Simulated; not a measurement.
Task: Charge is removed step by step from the 6p3/2 level of the berkelium ion Bk+, starting from [Hg] 5f9 6p(1/2: 2, 3/2: 4) 7s1. Calculated with a radial shooting solver on a logarithmic mesh with Libxc functionals: Dirac Kohn-Sham, PBE, spin-unpolarised, spherical densities, point nucleus; open shells fill j = l - 1/2 first. At the starting occupation the eigenvalue is -27.395 eV. Estimate the energy to remove one whole electron from this level, the eigenvalue at the end, and how far E(n) bends from a straight line.

Result: Delta-SCF 32.718 eV; final eigenvalue -38.202 eV; the deviation from the straight line is -1.352 eV at 0.5 electron removed, the largest on the grid computed. Slater's transition state (half an electron removed) gives 32.678 eV. Integrating minus the eigenvalue over the occupation (Janak's theorem) gives 32.718 eV. The mean slope of the eigenvalue, de/dn, is 10.8 eV per electron.

Run times: 5 timed runs behind this took 0.21 s of wall time each, on one thread (processor not recorded).
